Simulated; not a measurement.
Gas-phase electronic energies from the program, PBE0-D4/def2-TZVP geometries. CCSD(T)/CBS is the MP2 limit (def2-TZVPP, def2-QZVPP) plus CCSD(T) − MP2 in def2-TZVPP, frozen cores. Functionals use def2-TZVPP. B3LYP here is the variant with VWN-RPA as its local correlation; programs differ in this. For Se outer-core shells are correlated without core-valence functions, which leaves a few kJ/mol of doubt a bond. Scalar relativity is left out up to krypton. Each species was taken in one conformer, which may not be the lowest. Close contacts that the SMILES don't draw, and that count in the energies: Se···Al 2.70 Å in `[AlH2][CH2][SiH2][SeH]`.

`FCO[SiH2][SeH]` + `[AlH2][CH2][SiH3]` → `[AlH2][CH2][SiH2][SeH]` + `FCO[SiH3]`  (formal exchange of groups at the Se–Si bond)

Q: Is it downhill or uphill in electronic energy at CCSD(T)/CBS, and by how much? (Best estimate.)

A: the program gave: Downhill: ΔE = -29.2 kJ/mol.

Q: What do these levels give: PBE-D4, r2SCAN-D4, PBE0-D4, B3LYP-D4, ωB97X-V, B2PLYP, PBE, r2SCAN, CCSD/def2-TZVPP, MP2/def2-QZVPP, MP2/CBS(def2), CCSD/CBS(def2)? (Best estimate.)

A: Computed: PBE-D4 -33.3, r2SCAN-D4 -31.8, PBE0-D4 -33.4, B3LYP-D4 -23.7, ωB97X-V -27.7, B2PLYP -22.4, PBE -30.2, r2SCAN -31.4, CCSD/def2-TZVPP -25.4, MP2/def2-QZVPP -31.2, MP2/CBS(def2) -31.8, CCSD/CBS(def2) -26.3 kJ/mol.

Largest T1 diagnostic among the species: 0.012.

In def2-TZVPP, CCSD(T) changes the Hartree–Fock value by −17.5 kJ/mol (the triples alone add −2.9 kJ/mol) and MP2 changes it by −20.1 kJ/mol. The D4 term adds −5.3 kJ/mol with B3LYP and −2.6 kJ/mol with PBE0; it sums over pairs of atoms, weighted by their polarisabilities, and B3LYP, whose exchange is more repulsive, gets the larger term.

Wall times of runs on species here (9 to 11 atoms): PBE-D4/def2-TZVPP single point (4 runs), 1.6 to 2.9 s each; B3LYP-D4/def2-TZVPP single point (4 runs), 2.6 to 4.9 s each; MP2/def2-QZVPP single point (4 runs), 12 to 22 s each; PBE0-D4/def2-TZVP vibrational analysis (3 runs), 61 s to 3.2 min each. They ran on 2 to 4 threads of various AMD EPYC, Arm Neoverse and Intel Xeon processors (where recorded). Some hosts were shared, so the times are rough. The program was a development build.
